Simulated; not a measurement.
All-electron atom: Xe in [Kr] 4d9.5 5s2 5p6 6p0.5 (fractional occupations, a model configuration). Method: Dirac Kohn-Sham, PBE, spin-unpolarised, spherical densities, point nucleus; open shells fill j = l - 1/2 first; computed with a radial shooting solver on a logarithmic mesh with Libxc functionals.

Normalised radial functions P(r) = r R(r) (large component), r in bohr:

```
   r/bohr * 5p1/2, o 6p3/2 (the largest magnitude, 0.757, reaches the edge; | marks zero, & curves that meet)
 0.001521                             &
 0.002129                             &
 0.002955                             &
 0.004135                             &
  0.00574                             &
 0.007969                             o*
  0.01115                             o*
  0.01548                             o *
  0.02166                             o  *
  0.03007                             |o  *
  0.04208                             |o    *
  0.05841                             |o    *
  0.08174                             |o  *
   0.1135                             &
   0.1588                       *    o|
   0.2204                    *       o|
   0.3084                          * o|
   0.4282                             |o      *
   0.5944                             | o           *
   0.8318                             |o  *
    1.155              *            o |
    1.616  *                      o   |
    2.243    *                     o  |
    3.139              *              |o
    4.357                        *    |     o
    6.097                            *|         o
    8.464                             *           o
    11.84                             *         o
    16.44                             *    o
    23.01                             *o
    31.94                             &
```

5p1/2: eigenvalue -12.464 eV, 3 radial nodes at r = 0.113, 0.343, 0.895 bohr, <r> = 2.13 bohr, 90 % of the charge inside 3.17 bohr. 6p3/2 (empty): eigenvalue -0.783 eV, 4 radial nodes at r = 0.118, 0.355, 0.916, 2.82 bohr, <r> = 9.80 bohr, 90 % of the charge inside 14.5 bohr.

Cost: the run behind this took 0.22 s on one thread (processor not recorded).
